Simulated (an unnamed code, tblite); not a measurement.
Removing and adding an electron: BMe2(k2-BH4) (C₂H₁₀B₂). The state is a singlet with charge 0. Geometry: PBE0-D4/def2-SVP. The unnamed code, gas phase; energy differences of separate SCF runs; the oxidised species was run as a doublet alone; the reduced species was run as a doublet alone.

```tsv
atom	x (Å)	y (Å)	z (Å)
B1	0.054	0.014	-0.031
C2	1.224	-1.051	-0.055
H3	1.487	-1.300	-1.097
H4	0.993	-1.987	0.473
H5	2.136	-0.621	0.394
C6	0.208	1.417	-0.744
H7	0.420	1.275	-1.817
H8	1.076	1.959	-0.332
H9	-0.674	2.067	-0.654
B10	-1.472	-0.377	0.821
H11	-1.582	-1.448	1.363
H12	-2.359	0.439	0.837
H13	-1.123	-0.578	-0.414
H14	-0.387	0.191	1.256
```

The xTB rows come from tblite.

```tsv
level	−HOMO (eV)	vertical IE (eV)	−LUMO (eV)	vertical EA (eV)	HOMO–LUMO gap (eV)	IE − EA (eV)	remarks
GFN1-xTB	12.23	15.19	5.79	2.50	6.44	12.70	–
GFN2-xTB	10.89	13.74	5.07	1.56	5.82	12.18	–
PBE-D4/def2-TZVP	7.47	10.48	1.34	–	6.14	–	–
PBE-D4/def2-TZVPD	7.49	–	1.36	-0.54	6.12	–	HOMO above zero (-1 doublet)
r2SCAN-D4/def2-TZVP	7.78	10.63	0.98	–	6.80	–	–
r2SCAN-D4/def2-TZVPD	7.78	–	0.99	-0.73	6.79	–	HOMO above zero (-1 doublet)
PBE0-D4/def2-TZVP	8.86	10.92	0.34	–	8.52	–	–
PBE0-D4/def2-TZVPD	8.87	–	0.37	-0.67	8.50	–	HOMO above zero (-1 doublet)
```

   A HOMO above zero means that the electron is unbound at that level or that self-interaction error raises the level; the energy of removing that electron tells which. Raw xTB energy differences between charge states are shifted by several eV; the methods need an empirical correction for them. A negative affinity means that the extra electron isn't bound; its size then hangs on the basis.

Time and hardware: 18 timed runs behind this (inputs of 14 atoms), on 1 to 4 threads of AMD EPYC 7R43. Of these: r2SCAN-D4/def2-TZVPD single point in the unnamed code (2 runs), 4.5 to 28 s each on 4 threads. The hosts were shared with other jobs. The unnamed code was a development build.
